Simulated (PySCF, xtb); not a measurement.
B(H)3(OMe2) (C₂H₉BO), SMILES B.COC (of its parts, which are bonded in the computed structure), neutral, multiplicity 1.

GFN2-xTB (xtb 6.7.1) at its own geometry gives an orbital gap of 8.98 eV and a dipole moment of 5.20 D.

The structure is a stationary point at r2SCAN-D4/def2-SVP. The structure was generated by enumeration; whether it is a known compound was not checked.

### Question
What does PySCF with HF/def2-TZVP give? (Estimate from the structure and the level; the computed values follow.)

### Answer
gap 14.64 eV (levels -11.30 and 3.35 eV), dipole 4.87 D.
